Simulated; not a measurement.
The numbers below are computed, except where a source is named.
Mean orbital radii <r> (bohr) of neutral actinium, [Rn] 6d1 7s2, at several levels of relativity; Dirac values are averaged over j with weights 2j + 1. Spin-unpolarised spherical Kohn-Sham, PBE, point nucleus unless stated (finite: rms radius 5.6697 fm), a radial shooting solver on a logarithmic mesh with Libxc functionals. A level marked "c x" has the speed of light scaled by that factor and shares open shells by 2j + 1; other Dirac levels either fill j = l - 1/2 first or share by 2j + 1.

shell	non-rel.	scalar-rel.	scalar-rel., finite nucleus	Dirac, c x 10	change of magnitude, last against first (%)
3d	0.1465	0.1442	0.1442	0.1465	-0.02
4s	0.3822	0.3376	0.3378	0.3818	-0.11
4p	0.3824	0.3625	0.3625	0.3822	-0.05
4d	0.3805	0.3773	0.3773	0.3805	-0.01
4f	0.3719	0.3787	0.3787	0.3720	+0.02
5s	0.8024	0.7140	0.7144	0.8016	-0.10
5p	0.8412	0.8047	0.8046	0.8408	-0.04
5d	0.9511	0.9607	0.9606	0.9512	+0.01
6s	1.799	1.599	1.600	1.798	-0.09
6p	2.031	1.976	1.975	2.030	-0.03
6d	3.155	3.557	3.555	3.158	+0.10
7s	4.873	4.338	4.342	4.869	-0.09

Timing: 4 timed runs behind this took 0.17 to 0.25 s of wall time each, on one thread (processor not recorded).
